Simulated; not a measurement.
# Four-centre ligand exchange

Start structure (C2H9AlOS, singlet), relaxed at PBE0-D4/def2-TZVP:

```
14
angstrom
Al -0.3664 0.2682 -0.1676
C 1.0723 1.3966 0.5376
C -0.2015 -0.6706 -1.8833
O -1.9375 0.6455 0.4405
H 1.1756 -1.6700 1.8039
S -0.1293 -1.7512 1.4938
H 0.9060 1.6753 1.5828
H 2.0549 0.9181 0.4697
H 1.1406 2.3320 -0.0290
H 0.7777 -1.1479 -1.9960
H -0.3071 0.0251 -2.7232
H -0.9610 -1.4476 -2.0157
H -2.7287 0.3821 -0.0254
H -0.4954 -0.9556 2.5119
```

The step: C₂H₇AlO ([CH3][Al]([CH3])[OH]) + H₂S → CH₅AlOS ([CH3][Al]([OH])[SH]) + CH₄; bonds formed: C2–H5; dative contacts that become bonds: Al1–S6; bonds broken: Al1–C2, H5–S6. Basis: def2-TZVPP and def2-QZVPP; cores frozen in the correlated methods. Extrapolation: Hartree–Fock as exp(−7.88 √X), correlation as X^−2.97. Energies below are by CCSD(T) at an estimated basis limit (MP2 extrapolated from triple and quadruple zeta, plus CCSD(T) − MP2 in triple zeta).

Question: What are the electronic barrier and the energy of the step, from the start structure to the end structure? (Judge from chemistry; the value comes from the calculation.)

Answer: By the calculation: Barrier 18.33 kcal/mol; step energy -22.03 kcal/mol (downhill); reverse barrier, their difference, 40.36 kcal/mol. Barrier and step energy count from the start structure, the reverse barrier from the end structure.

The saddle point: One imaginary mode of 970i cm⁻¹.
```json
{"pair": "Al1–S6", "start (Å)": "2.63", "saddle (Å)": "2.43", "end (Å)": "2.19"}
{"pair": "C2–H5", "start (Å)": "3.32", "saddle (Å)": "1.57", "end (Å)": "1.09"}
{"pair": "Al1–C2", "start (Å)": "1.96", "saddle (Å)": "2.07", "end (Å)": "3.24"}
{"pair": "H5–S6", "start (Å)": "1.34", "saddle (Å)": "1.58", "end (Å)": "3.28"}
```

Zero-point energy (harmonic, PBE0-D4): ZPE is 64.26 kcal/mol at the start and 63.04 kcal/mol at the saddle, so the barrier goes from 18.33 to 17.11 kcal/mol.

T1 diagnostic: at most 0.011.

Exchanges of this kind with a chalcogen hydride build sulfide and selenide films.

Labels in which every atom is bracketed show which atoms are joined, not bond orders.

For scale, one of the runs: CCSD(T)/def2-TZVPP, 303 basis functions, launched by `dft run in.yaml --threads 8 --pin off --events-out ev --progress --plain --max-ram 19148MiB`. Hardware: 8 CPU threads of an Arm Neoverse V2, shared host. Wall time 2.6 min; peak host memory 10 GiB.
